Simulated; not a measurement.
Removal energies from the nobelium ion No3+, [Rn] 5f13, by Delta-SCF beside the eigenvalue of the level emptied. Calculated with a radial shooting solver on a logarithmic mesh with Libxc functionals: scalar-relativistic Kohn-Sham, PBEsol, spin-polarised, spherical densities, finite nucleus; Fermi nuclear charge, rms radius of each element as measured or else 0.836 A^(1/3) + 0.57 fm. Open shells are filled with parallel spins first.

removed from          final configuration  Delta-SCF (eV)  -eigenvalue (eV)
5f                              [Rn] 5f12          44.837            36.426
6p                          [Hg] 5f13 6p5          61.143            54.544
6s            [Xe] 4f14 5d10 5f13 6s1 6p6          101.50            93.902
5d             [Xe] 4f14 5d9 5f13 6s2 6p6          187.52            178.04

Run times: 5 timed runs behind this took 0.48 to 0.58 s of wall time each (median 0.49 s), on one thread (processor not recorded).
